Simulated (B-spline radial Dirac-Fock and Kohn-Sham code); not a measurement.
Subshell cross sections of Rf⁴⁺, photon energy 169 eV

System: rutherfordium as Rf⁴⁺, configuration 1s2 2s2 2p6 3s2 3p6 3d10 4s2 4p6 4d10 4f14 5s2 5p6 5d10 5f14 6s2 6p6 (predicted ground configuration).

Method: Dirac-Hartree-Slater photoionisation with all multipoles and Dirac-Fock thresholds. Computed with a radial finite-basis atomic code. The asymmetry parameter β is from the dipole term alone. Kinetic energies are from the vacuum level.

| subshell | electrons | binding (eV) | kinetic (eV) | σ (kb) | β |
| --- | --- | --- | --- | --- | --- |
| 5f5/2 | 6 | 64.12 | 104.9 | 3090 | 0.67 |
| 5f7/2 | 8 | 61.22 | 107.8 | ? | ? |
| 6s | 2 | 127.0 | 42.00 | 72.4 | -0.76 |
| 6p1/2 | 2 | 95.22 | 73.78 | 192 | 1.56 |
| 6p3/2 | 4 | 72.73 | 96.27 | 141 | -0.32 |

Task: What are σ and β for 5f7/2?

Result: σ = 3490 kb, the largest of all subshells and 50 % of the total, and β = 0.76.

At such low photon energies correlation between channels can change these cross sections by tens of per cent.
